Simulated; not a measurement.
One start relaxed at several levels (unnamed code in def2-TZVP; the program runs unrestricted): CoC, multiplicity 6.

```xyz
2

Co    -0.0240     0.0056    -1.0061
C      0.0240    -0.0056     1.0061
```
Charge 0, spin multiplicity 6.

Bonds are judged by distance (1.2 times the sum of covalent radii, 1.32 for bridging hydrogen, 1.5 where pieces are held stiffly; atoms across a flat four-ring of two O, N, S or halogen bridges, and doubly bridged s-block atoms, are not joined).

The multiplicity alone is fixed; the levels may sit in different spatial states. CCSD(T) was run as well and is left out as doubtful (T1 = 0.046).

```csv
level,first stationary point,lowering from it (kcal/mol),final structure,point group,C–Co bonds (Å),lowest mode (cm⁻¹),"rough cost (core-s, shared machine)"
PBE,minimum,0.0,same bonds,C∞v,1.808,595,60
r2SCAN,minimum,0.0,same bonds,C∞v,1.825,599,200
B3LYP (VWN5),minimum,0.0,same bonds,C∞v,1.858,542,70
PBE0,not tested (no Hessian),0.0,same bonds,C∞v,1.850,-,70
```

PBE: At this level the state lies 51.6 kcal/mol above the end found at multiplicity 2.
PBE: At the end point <S²> = 8.75.
r2SCAN: At this level the state lies 25.8 kcal/mol above the end found at multiplicity 2, a state with doubts of its own.
r2SCAN, PBE0: At the end point <S²> = 8.77.
B3LYP (VWN5): At this level the state lies 23.1 kcal/mol above the end found at multiplicity 2.
B3LYP (VWN5): At the end point <S²> = 8.76.
PBE0: At this level the state lies 20.4 kcal/mol above the end found at multiplicity 2, a state with doubts of its own.
